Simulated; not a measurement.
**Nudged elastic band run: BrFGeH4**

Input file:

```yaml
crystal:
  periodic: [false, false, false]
  atoms:
    - { symbol: Ge, position_ang: [0.273514, 0.0, -0.204606] }
    - { symbol: F, position_ang: [-0.025158, 0.0, 1.558585] }
    - { symbol: H, position_ang: [1.814324, 0.0, -0.333409] }
    - { symbol: H, position_ang: [-0.372233, 1.294113, -0.748081] }
    - { symbol: H, position_ang: [-0.372233, -1.294113, -0.748081] }
    - { symbol: Br, position_ang: [-3.256859, 0.0, 1.833601] }
    - { symbol: H, position_ang: [-1.807856, 0.0, 1.95169] }
basis:
  gaussian: { orbitals: def2-SVP }
hamiltonian:
  xc: pbe
neb:
  order_check: false
  images: 5
  f_tol: 0.03
  max_iterations: 60
  spring: 0.5
  final_atoms:
    - { symbol: Ge, position_ang: [-0.40921701, -9.157e-05, -0.53276893] }
    - { symbol: F, position_ang: [0.05083959, 2.027e-05, 2.88315099] }
    - { symbol: H, position_ang: [0.75294016, -0.00015348, 0.47473455] }
    - { symbol: H, position_ang: [-0.470133, 1.27918193, -1.3978645] }
    - { symbol: H, position_ang: [-0.47002064, -1.27913508, -1.39821552] }
    - { symbol: Br, position_ang: [-2.38107608, -0.00034349, 0.76166957] }
    - { symbol: H, position_ang: [-0.81983403, 0.00052141, 2.51899285] }
  initial_path:
    images:
      - { positions_ang: [[0.273514, 0.0, -0.204606], [-0.025158, 0.0, 1.558585], [1.814324, 0.0, -0.333409], [-0.372233, 1.294113, -0.748081], [-0.372233, -1.294113, -0.748081], [-3.256859, 0.0, 1.833601], [-1.807856, 0.0, 1.95169]] }
      - { positions_ang: [[0.18662601, 0.0, -0.13141829], [-0.03117113, 0.0, 1.72045109], [1.70559763, 0.0, -0.37583664], [-0.48236188, 1.284342, -0.67245435], [-0.48236188, -1.284342, -0.67245435], [-3.02856599, 0.0, 1.48749686], [-1.61426376, 0.0, 1.95391469]] }
      - { positions_ang: [[0.09973802, 0.0, -0.05823058], [-0.03718427, 0.0, 1.88231718], [1.59687126, 0.0, -0.41826429], [-0.59249075, 1.274571, -0.59682771], [-0.59249075, -1.274571, -0.59682771], [-2.80027298, 0.0, 1.14139272], [-1.42067152, 0.0, 1.95613939]] }
      - { positions_ang: [[0.01285002, 0.0, 0.01495714], [-0.0431974, 0.0, 2.04418327], [1.4881449, 0.0, -0.46069193], [-0.70261963, 1.2648, -0.52120106], [-0.70261963, -1.2648, -0.52120106], [-2.57197997, 0.0, 0.79528857], [-1.22707929, 0.0, 1.95836408]] }
      - { positions_ang: [[-0.12783899, -3.052e-05, -0.16761822], [-0.01185174, 6.76e-06, 2.32383917], [1.24307665, -5.116e-05, -0.14888311], [-0.62512409, 1.26959398, -0.81342221], [-0.62508663, -1.26957836, -0.81353922], [-2.50834534, -0.0001145, 0.78408224], [-1.09133087, 0.0001738, 2.14524034]] }
      - { positions_ang: [[-0.268528, -6.105e-05, -0.35019358], [0.01949393, 1.352e-05, 2.60349508], [0.99800841, -0.00010232, 0.16292572], [-0.54762854, 1.27438796, -1.10564335], [-0.54755363, -1.27435672, -1.10587737], [-2.44471071, -0.00022899, 0.7728759], [-0.95558245, 0.00034761, 2.33211659]] }
      - { positions_ang: [[-0.40921701, -9.157e-05, -0.53276893], [0.05083959, 2.027e-05, 2.88315099], [0.75294016, -0.00015348, 0.47473455], [-0.470133, 1.27918193, -1.3978645], [-0.47002064, -1.27913508, -1.39821552], [-2.38107608, -0.00034349, 0.76166957], [-0.81983403, 0.00052141, 2.51899285]] }
```

Launched with:

```bash
$ dft run input.yaml --threads 2 --pin off --max-ram 3072MiB --backend cpu --events-out ev --progress --plain --runs-dir out
```

Output, in part (warnings, iteration lines, the closing report on the highest movable image, with atoms numbered from 0):

```
NEB end point (image 0): max|allowed force component| = 1.536e-2 eV/Å (the criterion of neb.relax_end_points is 1.000e-2)
NEB end point (image 6): max|allowed force component| = 2.410e-2 eV/Å (the criterion of neb.relax_end_points is 1.000e-2)
NEB iter   1: max|band force component| = 4.447e0 eV/Å  barrier→ = 1.5083 eV  barrier← = 1.5617 eV  Δτ_max = 0.1990 Å  (178 SCF iters)
NEB iter   2: max|band force component| = 1.968e0 eV/Å  barrier→ = 0.8586 eV  barrier← = 0.9121 eV  Δτ_max = 0.2000 Å  (141 SCF iters)
NEB iter   3: max|band force component| = 5.783e-1 eV/Å  barrier→ = 0.6871 eV  barrier← = 0.7406 eV  Δτ_max = 0.1995 Å  (134 SCF iters)
NEB iter   4: max|band force component| = 5.881e-1 eV/Å  barrier→ = 0.7923 eV  barrier← = 0.8457 eV  CI = image 3  Δτ_max = 0.0982 Å  (132 SCF iters)
NEB iter   5: max|band force component| = 2.806e-1 eV/Å  barrier→ = 0.7527 eV  barrier← = 0.8062 eV  CI = image 3  Δτ_max = 0.0218 Å  (130 SCF iters)
NEB iter   6: max|band force component| = 7.682e-2 eV/Å  barrier→ = 0.7465 eV  barrier← = 0.8000 eV  CI = image 3  Δτ_max = 0.0093 Å  (131 SCF iters)
NEB iter   7: max|band force component| = 4.077e-2 eV/Å  barrier→ = 0.7458 eV  barrier← = 0.7992 eV  CI = image 3  Δτ_max = 0.0100 Å  (111 SCF iters)
NEB iter   8: max|band force component| = 9.011e-3 eV/Å  barrier→ = 0.7457 eV  barrier← = 0.7992 eV  CI = image 3  Δτ_max = 0.0000 Å  (238 SCF iters)
Total energy: -129306.84340853 eV, -4751.9388479372 hartree
Atom 0 at    -0.175662     0.000002    -0.150989 Å, force     0.002212     0.000016     0.004885 eV/Å
Atom 1 at    -0.024790     0.000017     1.953433 Å, force     0.005958    -0.000060     0.000362 eV/Å
Atom 2 at     1.372542    -0.000003     0.012299 Å, force    -0.001229     0.000004     0.003001 eV/Å
Atom 3 at    -0.599629     1.328113    -0.812154 Å, force    -0.006408    -0.000914     0.000898 eV/Å
Atom 4 at    -0.599631    -1.328111    -0.812151 Å, force    -0.006413     0.000913     0.000903 eV/Å
Atom 5 at    -2.638281     0.000004     1.082943 Å, force     0.009889    -0.000030    -0.007201 eV/Å
Atom 6 at    -1.081049    -0.000022     2.036318 Å, force    -0.004008     0.000071    -0.002848 eV/Å
Dipole moment:     0.393588    -0.000008    -0.261738 e Å
```

The run converged. Another band between the same ends (5 images) ends at a top of the same energy, where a vibrational analysis finds 1 clearly imaginary mode. The orbitals stay closed-shell, which can raise the energy where a bond breaks towards radicals; this wasn't checked here.

Final band (atoms are numbered from 1 in the order of the input):

```tsv
image	path coordinate (Å)	energy (eV)	Ge1–F2 (Å)	Br6–H7 (Å)	Ge1–Br6 (Å)
0	0.00	0.00	1.79	1.45	4.08
1	0.56	0.03	1.80	1.46	3.60
2	1.12	0.35	1.86	1.53	3.10
3	1.68	0.75	2.11	1.83	2.75
4	2.24	0.50	2.53	2.01	2.50
5	2.81	0.11	2.99	2.15	2.39
6	3.38	-0.05	3.45	2.35	2.36
```

Run time: 58 s on 2 threads of Intel(R) Xeon(R) Platinum 8259CL CPU @ 2.50GHz (Skylake/Cascade Lake), with other jobs on the host, peak memory 0.16 GiB.
